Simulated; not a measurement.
The same path of CH3BO3 (8 atoms, charge 0, multiplicity 1) was run twice with different band settings. Lost on the way: O5–H8. Made: O4–H8.

The calculation used RKS B3LYP-D4/STO-3G.

Relaxed end points:

```xyz
8
Properties=species:S:1:pos:R:3
B 0.874 1.319 0.288
O -0.172 0.503 0.612
C -0.391 -0.684 -0.207
O 0.274 -1.071 -1.187
O -1.529 -1.296 0.366
H 1.006 2.259 0.979
H 1.588 1.093 -0.618
H -1.651 -2.123 -0.233
```

```xyz
8
Properties=species:S:1:pos:R:3
B 0.849 1.198 0.246
O -0.390 0.733 0.570
C -0.735 -0.641 0.248
O -0.411 -0.871 -1.115
O -1.302 -1.419 1.037
H 1.045 2.327 0.503
H 1.674 0.513 -0.235
H -0.730 -1.838 -1.253
```

Common settings: movable images 9; climbing image yes; optimiser quadratic models (default); start path through a guess of the saddle point; force threshold 0.05 eV/Å; iteration limit 60; end points relaxed.

| run | spring |
| --- | --- |
| 1 | 5.0 eV/Å² |
| 2 | 50.0 eV/Å² |

Problem. What does each run give, and how far can it be trusted?

Solution. Run 1: converged after 9 iterations, highest image 1.453 eV above the first end. A vibrational analysis at the climbing image gives one clearly imaginary mode, 1700i cm⁻¹: a first-order saddle point.
Run 2: converged after 10 iterations, highest image 1.453 eV above the first end. Another band between the same ends (9 images) ends at a top of the same energy, where a vibrational analysis finds 1 clearly imaginary mode.
The orbitals stay closed-shell, which can raise the energy where a bond breaks towards radicals; this wasn't checked here. Limits of this set-up: minimal basis.

Wall-clock times: B3LYP-D4/STO-3G relaxation (2 runs, 8 atoms), 26 to 59 s each; B3LYP-D4/STO-3G vibrational analysis, 1.7 min; B3LYP-D4/STO-3G path search (2 runs, 8 atoms), 4.2 to 4.4 min each. They ran on one thread of Intel Xeon at 2.5 GHz (Skylake/Cascade Lake). Launch command: `dft run input.yaml --threads 1 --pin off --max-ram 2048MiB --backend cpu --events-out ev --progress --plain --runs-dir out`. This isn't a like-for-like benchmark. The hosts were shared, and the program was a development build.
